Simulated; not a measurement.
`NB(F)F` + `C[SeH]` → `C[Se]B(F)F` + NH₃ at 400 K and 1 bar (ligand exchange at a B–N bond).

Isolated molecules relaxed with PBE0-D4/def2-TZVP; ΔE leaves out vibrations. CCSD(T)/CBS is the MP2 limit (def2-TZVPP, def2-QZVPP) plus CCSD(T) − MP2 in def2-TZVPP, frozen cores. This one scheme is used for every species. For Se outer-core shells are correlated without core-valence functions, which leaves a few kJ/mol of doubt a bond. Scalar relativity is left out up to krypton. Each species was taken in one conformer, which may not be the lowest.

| species | CCSD(T)/CBS energy (Eh) | H − E (kJ/mol) | S (J/(mol·K)) |
| --- | --- | --- | --- |
| `NB(F)F` | -280.46129 | 117.6 | 292.4 |
| `C[SeH]` | -2441.15625 | 135.4 | 284.5 |
| `C[Se]B(F)F` | -2665.08866 | 154.8 | 374.6 |
| NH₃ | -56.50880 | 104.2 | 203.1 |

H − E and S are ideal-gas, rigid-rotor, harmonic terms from PBE0-D4/def2-TZVP, for one conformer and one mirror image of each species. 1 Eh = 2625.50 kJ/mol, R = 8.31446 J/(mol·K).

**Question.** By hand: ΔE, ΔH, ΔS and ΔG.

**Answer.** ΔE = (-2665.08866) + (-56.50880) − (-280.46129) − (-2441.15625) = 0.02008 Eh = 52.7 kJ/mol. Δ(H − E) = 154.8 + 104.2 − 117.6 − 135.4 = 6.0, so ΔH = 58.7 kJ/mol. ΔS = 374.6 + 203.1 − 292.4 − 284.5 = 0.8 J/(mol·K). ΔG = 58.7 − 400 × (0.8)/1000 = 58.4 kJ/mol.

**Question.** By hand: the equilibrium constant, and the temperature at which ΔG would vanish if ΔH and ΔS stayed fixed.

**Answer.** log₁₀ K = −ΔG/(RT ln 10) = -7.6. ΔG = 0 at ΔH/ΔS = 73375 K, far beyond where these terms or the molecules hold.

The number of gas molecules stays the same, so ΔS is small and ΔH decides. A doubt of 5 kJ/mol in ΔE shifts log₁₀ K by 0.7 here. Other conformers and mirror images would add mixing entropy, several J/(mol·K) or more a flexible species. These are equilibria of isolated gas molecules and say nothing of rates. Largest T1 diagnostic: 0.011 (customary marks: 0.02 for closed shells, 0.045 for open ones).

Wall-clock times of runs on species here (4 to 8 atoms): PBE0-D4/def2-TZVPP single point (4 runs), 0.46 to 2.3 s each on 2 to 4 threads; CCSD(T)/def2-QZVPP single point, 10 s on 2 threads; MP2/def2-QZVPP single point (3 runs), 9.5 to 17 s each on 2 to 4 threads; PBE0-D4/def2-TZVP relaxation (4 runs), 2.4 to 24 s each on 2 to 4 threads; CCSD(T)/def2-TZVPP single point (4 runs), 1.6 s to 2.2 min each on 2 to 4 threads; PBE0-D4/def2-TZVP vibrational analysis (4 runs), 7.5 s to 1.8 min each on 2 to 4 threads. They ran on AMD EPYC 7R13 or Arm Neoverse V1 (where recorded). Some hosts were shared with other jobs. The program was a development build.
